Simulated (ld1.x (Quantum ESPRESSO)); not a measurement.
# Ge: TM pseudisation with BLYP, non-relativistic reference atom.

```
Element                 : germanium (Ge)
Generator               : ld1.x (Quantum ESPRESSO) 7.5
Type                    : norm-conserving Troullier–Martins (Kleinman–Bylander form)
Functional              : BLYP
Relativity              : non-relativistic
Frozen core             : [Ar]
Valence charge          : 14
Reference configuration : 3d10 4s1.5 4p2.5
Partial waves           : 4s (bound): rc 1.80 bohr; 4p (bound): rc 1.75 bohr; 3d (bound): rc 1.30 bohr
Local potential         : all-electron potential smoothed inside 1.15 bohr (lloc = -1)
Core correction         : none
```

All-electron outer shells of the reference configuration (BLYP, non-relativistic, ld1.x):

| shell | level (eV) | outermost node (bohr) | outermost maximum (bohr) |
| --- | --- | --- | --- |
| 3p | -114.98 | 0.23 | 0.55 |
| 3d | -30.85 | – | 0.50 |
| 4s | -11.79 | 0.78 | 1.75 |
| 4p | -4.15 | 0.83 | 2.19 |

Task: Estimate the cutoffs (Ry, on a coarse ladder) from which the occupation-weighted sum of valence levels, in a spherical-Bessel basis at the reference potential, stays within 10 and 1 mRy of its value at 400 Ry.

Result: 180 Ry and 300 Ry.

Task: What does a ghost test show?

Result: Ghost state, extra bound levels that the all-electron valence spectrum of the same l lacks: s at -54.2 eV. A true bound ghost makes a file unfit for plane-wave use.

Task: Which valence shell sets the plane-wave cutoff?

Result: 3d: its level needs 180 Ry to come within 1 mRy, against 35 Ry for 4s.

Task: Tests: 3d10 4s2 4p2; 3d10 4s2 4p1; 3d10 4s2 4p0; 3d10 4s1 4p3; 3d10 4s0 4p0; 3d9 4s2 4p2; 3d10 4s1 4p2. Which has the largest error in its energy relative to the reference configuration, and how large is it?

Result: 3d9 4s2 4p2, with -245 meV (all-electron minus pseudo) on +35.68 eV.

The calculation behind this took 3.4 s of wall time on one thread (processor not recorded).
